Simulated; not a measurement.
Question: The einsteinium ion Es4+ is in [Rn] 5f9. All-electron calculation, scalar-relativistic Kohn-Sham, r2SCAN, spin-polarised, spherical densities, finite nucleus; meta-GGA in the generalised Kohn-Sham scheme; Fermi nuclear charge, rms radius of each element as measured or else 0.836 A^(1/3) + 0.57 fm. Program: a radial shooting solver on a logarithmic mesh with Libxc functionals. Open shells are filled with parallel spins first. One electron is removed from 6p, 5d, 6s, 5f in turn, with full relaxation. Which removal costs least, and what does each cost?

Answer: 5f 56.166 eV; 6p 72.560 eV; 6s 109.16 eV; 5d 189.07 eV. The 5f electron leaves first.

Time and hardware: 5 timed runs behind this took 0.23 to 0.24 s of wall time each (median 0.24 s), on one thread (processor not recorded).
